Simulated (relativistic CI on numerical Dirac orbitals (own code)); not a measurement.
# Es⁵²⁺: q coefficients and field-shift factors

Calculated at this level of theory: Dirac-Coulomb-Breit CI, KLI orbitals optimised for each configuration, derivatives by finite differences, unscaled Slater integrals, QED left out (own radial code, finite nucleus).

Configuration list (outside the closed core [Ar] 3d10): 4s²4p⁶4d¹⁰4f, 4s²4p⁶4d⁹4f², 4s²4p⁵4d¹⁰4f², 4s²4p⁶4d¹⁰5s, 4s²4p⁶4d¹⁰5p, 4s4p⁶4d¹⁰4f², 4s²4p⁶4d⁹4f5s, 4s²4p⁶4d¹⁰5d. Levels of other configurations are missing.

With x = (α/α₀)² − 1 an excitation energy changes as ω = ω₀ + qx; K = 2q/ω₀ is the relative enhancement. Terms are leading LS components, so labels can repeat. The field-shift factor is F = δν/δ⟨r²⟩ for the transition from the lowest level.

Lowest level 4s²4p⁶4d¹⁰4f ²F°5/2.

| Level | ω₀ (cm⁻¹) | q (cm⁻¹) | K | F (GHz/fm²) |
| --- | --- | --- | --- | --- |
| 4s²4p⁶4d¹⁰4f ²F°7/2 | 188812 | 177000 | 1.87 | 27.4 |
| 4s²4p⁶4d⁹4f² ⁴F5/2 | 2570745 | 25150 | 0.0196 | 163 |
| 4s²4p⁶4d⁹4f² ⁴F3/2 | 2570925 | 34510 | 0.0268 | 163 |
| 4s²4p⁶4d⁹4f² ⁴G7/2 | 2601637 | 27330 | 0.021 | 165 |
| 4s²4p⁶4d⁹4f² ²K13/2 | 2619761 | 15780 | 0.012 | 164 |
| 4s²4p⁶4d⁹4f² ⁴H9/2 | 2637058 | 21220 | 0.0161 | 164 |
| 4s²4p⁶4d⁹4f² ⁴F5/2 | 2647492 | 29700 | 0.0224 | 166 |
| 4s²4p⁶4d⁹4f² ⁴I11/2 | 2653505 | 18550 | 0.014 | 165 |
| 4s²4p⁶4d⁹4f² ⁴D3/2 | 2679545 | 36260 | 0.0271 | 167 |
| 4s²4p⁶4d⁹4f² ⁴G7/2 | 2683666 | 26430 | 0.0197 | 167 |
| 4s²4p⁶4d⁹4f² ⁴P1/2 | 2702284 | 37310 | 0.0276 | 165 |
| 4s²4p⁶4d⁹4f² ²H9/2 | 2712933 | 24240 | 0.0179 | 168 |
| 4s²4p⁶4d⁹4f² ⁴F7/2 | 2748317 | 197500 | 0.144 | 190 |
| 4s²4p⁶4d⁹4f² ⁴F9/2 | 2776749 | 203500 | 0.147 | 192 |
| 4s²4p⁶4d⁹4f² ⁴K15/2 | 2779412 | 190500 | 0.137 | 191 |
| 4s²4p⁶4d⁹4f² ⁴F5/2 | 2782748 | 201500 | 0.145 | 191 |
| 4s²4p⁶4d⁹4f² ⁴H11/2 | 2799294 | 195500 | 0.14 | 190 |
| 4s²4p⁶4d⁹4f² ²G7/2 | 2802651 | 200700 | 0.143 | 192 |
| 4s²4p⁶4d⁹4f² ²D5/2 | 2804725 | 66110 | 0.0471 | 175 |
| 4s²4p⁶4d⁹4f² ⁴H13/2 | 2811357 | 193100 | 0.137 | 191 |
| 4s²4p⁶4d⁹4f² ²H9/2 | 2827152 | 196000 | 0.139 | 192 |
| 4s²4p⁶4d⁹4f² ²L17/2 | 2829774 | 195900 | 0.138 | 193 |
| 4s²4p⁶4d⁹4f² ⁴D5/2 | 2831389 | 186400 | 0.132 | 190 |

At this charge energies of transitions that change n are usually good to better than 1 %, and those within a shell (Δn = 0) to a few per cent.
